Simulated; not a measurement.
No, 102 electrons, occupied as [Hg] 5f14 6p4 7s2 6f2 (not the ground configuration).

Method: Dirac Kohn-Sham, OLYP, spin-unpolarised, spherical densities, finite nucleus; open shells are shared between the two j in proportion to 2j + 1; Fermi nuclear charge, rms radius 5.9 fm (estimated from 0.836 A^(1/3) + 0.57 fm); computed with a radial shooting solver on a logarithmic mesh with Libxc functionals.

Energy parts (eV):
| part | energy |
|---|---|
| total | -1000514.92 |
| kinetic | 1306591.03 |
| electron-nucleus | -2657239.48 |
| Hartree | 366297.91 |
| exchange-correlation | -16164.37 |

Orbitals (lengths in bohr, moments of r in powers of bohr; r(90%) holds 90 % of the orbital's charge):
orbital	occ.	eigenvalue (eV)	r(90%)	<1/r>
1s1/2	2	-149473.1	0.0218	149.4
2s1/2	2	-29103.06	0.0764	38.79
2p1/2	2	-28217.65	0.0654	38.91
2p3/2	4	-21733.36	0.0810	25.71
3s1/2	2	-7591.405	0.186	13.91
3p1/2	2	-7174.375	0.178	13.85
3p3/2	4	-5640.107	0.207	10.34
3d3/2	4	-4985.269	0.184	10.25
3d5/2	6	-4694.880	0.191	9.625
4s1/2	2	-2055.284	0.387	5.966
4p1/2	2	-1858.976	0.387	5.866
4p3/2	4	-1438.440	0.441	4.664
4d3/2	4	-1129.333	0.442	4.494
4d5/2	6	-1055.485	0.457	4.274
4f5/2	6	-647.6833	0.447	4.042
4f7/2	8	-626.9024	0.455	3.960
5s1/2	2	-488.3895	0.770	2.720
5p1/2	2	-405.9631	0.797	2.610
5p3/2	4	-295.1132	0.915	2.143
5d3/2	4	-174.7235	1.02	1.924
5d5/2	6	-158.4678	1.06	1.834
5f5/2	6	-25.6337	1.57	1.333
5f7/2	8	-23.1902	1.63	1.292
6s1/2	2	-81.8930	1.70	1.134
6p1/2	1.33333	-56.6850	1.89	1.016
6p3/2	2.66667	-38.7706	2.27	0.8220
6f5/2	0.857143	-0.4605	15.9	0.1125
6f7/2	1.14286	-0.4569	15.9	0.1118
7s1/2	2	-13.2833	4.22	0.4275

The highest occupied level is 6f7/2 at -0.457 eV. The electron density at the nucleus is 1.45e+07 e/bohr^3.

Run on one thread of a shared host, so times are rough (Arm Neoverse V2): 0.3 s of CPU time, 0.3 s wall, 26 iterations on 2440 mesh points.
